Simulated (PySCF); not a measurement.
# How methods differ on the ionisation energy of Rn²⁺

Rn²⁺ [Xe] 4f14 5d10 6s2 6p4 (3P) → Rn³⁺ [Xe] 4f14 5d10 6s2 6p3 (4S), as a difference of total energies. All numbers are calculated (PySCF 2.14, the spin-free X2C one-electron Hamiltonian (Gaussian nucleus), in aug-cc-pVQZ-DK3 (10s9p7d4f2g, 118 functions)). Correlated levels: valence: [Xe] 4f14 5d10 frozen. The calculations carry no spin-orbit coupling.

```json
{"method": "UHF", "ionisation energy (eV)": "27.535"}
{"method": "MP2 (valence)", "ionisation energy (eV)": "28.273"}
{"method": "SCS-MP2 (valence)", "ionisation energy (eV)": "28.360"}
{"method": "CCSD (valence)", "ionisation energy (eV)": "28.408"}
{"method": "CCSD(T) (valence)", "ionisation energy (eV)": "28.435"}
```

Q: How much does correlation contribute at CCSD(T) (valence)?

A: 28.435 − (27.535) = 0.900 eV, measured against UHF.

Spin-orbit coupling is strong in these open shells (close to jj coupling). The scalar numbers leave it out and a first-order estimate fails, so it can dominate the gap to the real levels.

Errors of the correlated levels include the incompleteness of this basis and the frozen core.

For comparison: 29.4 ± 1 eV (semi-empirical (NIST evaluation); NIST Atomic Spectra Database, ionization energies).
